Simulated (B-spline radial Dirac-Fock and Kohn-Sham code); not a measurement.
**Binding energies of Lr³⁺**

System: the Lr³⁺ ion, [Rn] 5f14; nuclear rms radius 5.9465 fm (A = 266).

Level of theory: Dirac-Fock energy differences between relaxed states, corrected for Breit and QED terms; a B-spline atomic structure program. Correlation energy is missing from these numbers. Energies are counted from the vacuum level.

All terms are in eV, carry their sign (relaxation lowers the binding energy) and add up to the binding energy; ⟨r⟩ is the mean radius of the orbital in the initial state.

| subshell | −ε (Koopmans) | relaxation | Gaunt | retardation | self-energy | vacuum polarisation | binding energy | ⟨r⟩ (bohr) |
| --- | --- | --- | --- | --- | --- | --- | --- | --- |
| 1s | 154212.2 | -118.39 | -796.21 | 77.61 | -550.59 | 164.81 | 152989.4 | 0.011 |
| 2s | 30359.8 | -71.36 | -103.62 | 8.49 | -98.02 | 28.97 | 30124.3 | 0.047 |
| 2p1/2 | 29381.1 | -78.20 | -172.53 | 14.48 | -15.06 | 5.22 | 29135.0 | 0.037 |
| 2p3/2 | 22544.9 | -69.33 | -101.50 | 25.89 | -9.14 | -0.79 | 22390.1 | 0.049 |
| 3s | 8044.7 | -42.01 | -21.75 | 1.91 | -23.01 | 6.92 | 7966.8 | 0.123 |
| 3p1/2 | 7593.6 | -43.97 | -35.52 | 2.34 | -4.20 | 1.40 | 7513.7 | 0.115 |
| 3p3/2 | 5959.2 | -39.05 | -20.32 | 5.47 | -2.59 | -0.25 | 5902.4 | 0.136 |
| 3d3/2 | 5266.8 | -43.26 | -15.64 | 1.62 | 1.26 | -0.28 | 5210.5 | 0.117 |
| 3d5/2 | 4962.4 | -41.76 | -11.10 | 1.76 | 0.52 | -0.26 | 4911.6 | 0.123 |
| 4s | 2248.0 | -21.41 | -5.41 | 0.48 | -6.40 | 1.94 | 2217.2 | 0.265 |
| 4p1/2 | 2035.6 | -21.75 | -8.88 | 0.55 | -1.07 | 0.38 | 2004.8 | 0.262 |
| 4p3/2 | 1581.1 | -19.11 | -4.56 | 1.39 | -0.64 | -0.08 | 1558.1 | 0.301 |
| 4d3/2 | 1249.2 | -19.67 | -2.86 | 0.25 | 0.37 | -0.09 | 1227.2 | 0.294 |
| 4d5/2 | 1169.5 | -18.94 | -1.73 | 0.30 | 0.19 | -0.08 | 1149.3 | 0.305 |
| 4f5/2 | 732.5 | -20.25 | -0.25 | -0.11 | 0.36 | -0.07 | 712.2 | 0.287 |
| 4f7/2 | 710.3 | -19.86 | 0.27 | -0.10 | 0.28 | -0.06 | 690.8 | 0.292 |
| 5s | 563.8 | -9.56 | -1.34 | 0.11 | -1.74 | 0.53 | 551.8 | 0.540 |
| 5p1/2 | 472.7 | -9.22 | -2.13 | 0.11 | -0.26 | 0.10 | 461.3 | 0.555 |
| 5p3/2 | 353.3 | -7.51 | -0.97 | 0.33 | -0.14 | -0.03 | 345.0 | 0.635 |
| 5d3/2 | 218.6 | -6.60 | -0.43 | 0.03 | 0.10 | -0.02 | 211.7 | 0.691 |
| 5d5/2 | 200.6 | -6.10 | -0.18 | 0.04 | 0.06 | -0.02 | 194.4 | 0.719 |
| 5f5/2 | 47.88 | -3.82 | 0.12 | -0.03 | 0.06 | -0.01 | 44.19 | 0.955 |
| 5f7/2 | 44.98 | -3.55 | 0.18 | -0.03 | 0.05 | -0.01 | 41.62 | 0.987 |
| 6s | 109.0 | -1.80 | -0.25 | 0.02 | -0.37 | 0.11 | 106.7 | 1.190 |
| 6p1/2 | 78.50 | -1.53 | -0.35 | 0.01 | -0.04 | 0.02 | 76.61 | 1.299 |
| 6p3/2 | 57.66 | -0.86 | -0.12 | 0.05 | -0.01 | -0.01 | 56.70 | 1.556 |

For the deepest level, K (1s), the Breit terms make up -0.470 % of the binding energy, QED -0.252 % and orbital relaxation -0.077 %.

Spin-orbit splittings: 2p 6745.0 eV, 3p 1611.2 eV, 3d 298.9 eV, 4p 446.7 eV, 4d 77.89 eV, 4f 21.40 eV, 5p 116.3 eV, 5d 17.33 eV.

Going to the tabulated ground configuration of the next ion removes an electron from O7 (5f7/2), computed at 41.62 eV. NIST lists 43.6 ± 0.4 eV as the ionisation energy of this species (semi-empirical), +1.98 eV from the computed value.
